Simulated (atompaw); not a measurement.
# PBEsol PAW (atompaw) dataset for Sn, scalar-relativistic all-electron reference.

Input for atompaw 4.2.0.5:

```
Sn 50
GGA-PBESOL scalarrelativistic loggrid 1500 logderivrange -12 5 426
5 5 4 0 0 0
5 1 2
0 0 0
c
c
c
v
v
c
c
v
v
c
v
2
1.90 1.65 1.85 1.75
n
n
y
-1.6
n
bloechl sinc
3 0 vpsmatchnc
PWSCFOUT
UPFDX 0.0125d0 UPFXMIN -7.d0 UPFZMESH 50.d0
END
```

Command:

```bash
atompaw < Sn.input > Sn.log
```

Output (summary file):

```
Completed calculations for Sn (AE)

 Exchange-correlation type: GGA, Perdew-Burke-Ernzerhof modified (PBEsol)

 Radial integration grid is logarithmic
 r0 =   1.7396511E-04 h =   8.6982553E-03   n =      1500 rmax =   8.0000000E+01

 Scalar relativistic calculation

 AEatom converged in  31 iterations
   nz     =  50.00
   delta  =       2.104023676525E-16

 All Electron Orbital energies:
  n  l      occupancy      energy
  1  0      2.0000000E+00 -2.1313870E+03
  2  0      2.0000000E+00 -3.2178121E+02
  3  0      2.0000000E+00 -6.2076577E+01
  4  0      2.0000000E+00 -9.8300345E+00
  5  0      2.0000000E+00 -7.7875014E-01
  2  1      6.0000000E+00 -2.8891228E+02
  3  1      6.0000000E+00 -5.1337365E+01
  4  1      6.0000000E+00 -6.5828299E+00
  5  1      2.0000000E+00 -2.7259427E-01
  3  2      1.0000000E+01 -3.4793373E+01
  4  2      1.0000000E+01 -1.8956926E+00

 Total energy
   Total                    :   -12348.90558758951192

 ---
 Completed calculations for Sn (SC)

 Exchange-correlation type: GGA, Perdew-Burke-Ernzerhof modified (PBEsol)

 Radial integration grid is logarithmic
 r0 =   1.7396511E-04 h =   8.6982553E-03   n =      1500 rmax =   8.0000000E+01

 Scalar relativistic calculation

 SCatom converged in   3 iterations
   nz     =  50.00
   delta  =       1.899003042575E-17

 Valence Electron Orbital energies:
  n  l      occupancy      energy
   4  0      2.0000000E+00 -9.8300345E+00
   5  0      2.0000000E+00 -7.7875014E-01
   4  1      6.0000000E+00 -6.5828299E+00
   5  1      2.0000000E+00 -2.7259427E-01
   4  2      1.0000000E+01 -1.8956926E+00

 Total energy
   Total                    :   -12348.90558759325722
   Valence                  :     -708.25601861455152

 PAW parameters:
       lmax =            2
         rc =    1.9162813758640209
        irc =         1071
   rc_shape =    1.6528510696653060
    rc_vloc =    1.8507487545740160
    rc_core =    1.7566274021336687
   Vloc: VPS match (norm-conservation) with l= 3;e=   0.0000E+00
   Projector type: Bloechl + Gram-Schmidt ortho.
   Sinc^2 compensation charge shape zeroed at   1.6529E+00

 Number of basis functions     6
 No.   n  nodes  l      Energy         Cp coeff         Occ
  1    4    3    0   -0.9830034E+01 -0.2618865E+02  0.2000000E+01
  2    5    4    0   -0.7787501E+00 -0.2581680E+02  0.2000000E+01
  3    4    2    1   -0.6582830E+01 -0.1470281E+02  0.6000000E+01
  4    5    3    1   -0.2725943E+00 -0.1766741E+02  0.2000000E+01
  5    4    1    2   -0.1895693E+01 -0.5904995E+01  0.1000000E+02
  6  999    2    2   -0.1600000E+01  0.2765855E+02  0.0000000E+00

 Eigenvalues of overlap operator (in the basis of projectors):
    1        1.70280942E-03
    2        8.45233220E-03
    3        1.23823684E-01
    4        3.38485390E-01
    5        6.82534185E+00
    6        1.22958188E+01

 Orbital leakage outside PAW augmentation regions
   orb  is_core?  %out_of_sphere
   1 0    T           0.00
   2 0    T           0.00
   3 0    T           0.00
   4 0    F           0.19
   5 0    F          69.11
   2 1    T          -0.00
   3 1    T           0.00
   4 1    F           0.63
   5 1    F          87.62
   3 2    T           0.00
   4 2    F           5.92

 Summary of PAW energies
   Total valence energy     :   -708.25603256119211
   Smooth energy            :  -1311.30465959726894
   One center               :    603.04862703607682
   Smooth kinetic           :    531.19673842424402
   Vloc energy              :  -1822.19192335837397
   Smooth exch-corr         :   -184.50806987041568
   One-center xc            :   -139.46387951473633

  Detected negative values for pseudo core + nhat
    which may cause trouble
  Please try reducing rc_core and or adjusting compensation charge shape
```

The run took about 4.2 s on one core of a shared server CPU.
